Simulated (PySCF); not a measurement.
How methods differ on the fine-structure interval of Lr⁹⁴⁺

Lr⁹⁴⁺ [He] 2s2 2p5 [2p1/2^2 2p3/2^3, M_J = 3/2] → Lr⁹⁴⁺ [He] 2s2 2p5 [2p1/2^1 2p3/2^4, M_J = 1/2], as a difference of total energies. Calculation: PySCF 2.14, in an even-tempered Gaussian basis (16 s from 100 bohr⁻², ratio 2.4; 14 p from 130 bohr⁻², ratio 2.4; 5 d from 440 bohr⁻², ratio 2.6; 4 f from 660 bohr⁻², ratio 2.6); the two-component X2C-1e Hamiltonian. Correlated levels: nothing frozen; the 24 highest virtual spinors dropped. "Screened" scales the spin-orbit matrix elements by Boettger's factors to mimic the two-electron term; Breit and QED terms are absent.

| method | fine-structure interval (cm⁻¹) |
| --- | --- |
| GHF (screened spin-orbit) | 56562000 |
| GMP2 (screened spin-orbit) | 56565000 |
| GHF (bare spin-orbit) | 58055000 |
